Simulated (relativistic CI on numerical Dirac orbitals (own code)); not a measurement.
What each ingredient does to the levels of Mc¹⁰⁺

Base calculation: Dirac-Coulomb-Breit CI, orbitals from a KLI potential per configuration, model QED (radiative potential, 1s self-energy scaled to tabulated hydrogen-like ionisation energies up to Z = 110 and extrapolated), unscaled Slater integrals.

Configuration list (outside the closed core [Xe] 4f14 5d10 6s2): 5f¹⁴6p⁶6d⁵, 5f¹⁴6p⁶6d⁴7s, 5f¹⁴6p⁶6d⁴6f, 5f¹⁴6p⁶6d⁴7p, 5f¹⁴6p⁶6d³7s7p, 5f¹⁴6p⁵6d⁶, 5f¹⁴6p⁶6d³6f7s, 5f¹⁴6p⁶6d⁴6g, 5f¹⁴6p⁶6d⁴7d, 5f¹⁴6p⁶6d⁴8s, 5f¹⁴6p⁶6d⁴5g, 5f¹⁴6p⁶6d⁴8p, 5f¹⁴6p⁶6d³5g7p, 5f¹⁴6p⁶6d⁴7f, 5f¹⁴6p⁵6d⁵7s, 5f¹³6p⁶6d⁶, 5f¹⁴6p⁶6d⁴9p, 5f¹⁴6p⁶6d³7s², 5f¹⁴6p⁶6d²6f7s², 5f¹⁴6p⁶6d²7s²7p, 5f¹⁴6p⁶6d²6g7s², 5f¹⁴6p⁶6d²7s²7d, 5f¹⁴6p⁶6d³7p², 5f¹⁴6p⁶6d²7s7p², 5f¹⁴6p⁶6d²6f7p², 5f¹⁴6p⁶6d²7p³, 5f¹⁴6p⁶6d²6g7p², 5f¹⁴6p⁶6d²7p²7d. Double excitations out of closed p, d and f shells are left out; levels of such configurations are missing from the list, as are those of other unlisted configurations, and high levels can miss mixing partners.

Variants: (1) configuration mixing switched off. Shifts of the energy above 5f¹⁴6p⁶6d⁵ ⁴P5/2, in cm⁻¹, for the lowest level and the first level of each name with at least 55 % of one term (blank where a level changes its place among those of its configuration and J or its character, or is not in the variant):

```
              Level      Base     Δ(1)
   5f¹⁴6p⁶6d⁵ ⁴P5/2       0.0      0.0
   5f¹⁴6p⁶6d⁵ ²D3/2   79076.6  +2717.9
   5f¹⁴6p⁶6d⁵ ⁴D1/2   96032.7  +2689.8
  5f¹⁴6p⁶6d⁵ ²I13/2  101321.2   -151.7
   5f¹⁴6p⁶6d⁵ ²G7/2  110033.7  +3457.5
   5f¹⁴6p⁶6d⁵ ⁴F5/2  112061.7  +2191.2
   5f¹⁴6p⁶6d⁵ ²G9/2  130106.5  +2800.6
   5f¹⁴6p⁶6d⁵ ²P3/2  144479.9  +6649.4
 5f¹⁴6p⁶6d⁴7s ⁶D3/2  158949.8  -1768.9
 5f¹⁴6p⁶6d⁴7s ⁶D5/2  173796.1  -1791.8
5f¹⁴6p⁶6d⁴7s ⁴H11/2  223727.8  -1381.8
5f¹⁴6p⁶6d⁴7s ⁴H13/2  229467.8   -982.0
 5f¹⁴6p⁶6d⁴7s ⁴D1/2  238579.3
```

At this charge energies of transitions that change n are usually good to better than 1 %, and those within a shell (Δn = 0) to a few per cent. Terms inside the open d or f shell come out 10 to 20 % too wide with unscaled integrals. Levels and lines within the n = 5 or 6 shells can be off by up to 10 % or somewhat more, and those that change n by about 2 %, since core polarisation is missing.

Ionisation energy from the two ground configurations alone: base 156.661 eV.

LS names give the leading component of a level, which can be under half, so a name can repeat, a term be missing and a line seem to break the LS rules.

Of two timed runs behind this, the shorter took 8.3 s of wall time and the longer 8.8 s, on one thread of Intel Xeon 6975P-C (Granite Rapids). The hosts were shared with other jobs, which can slow a run.
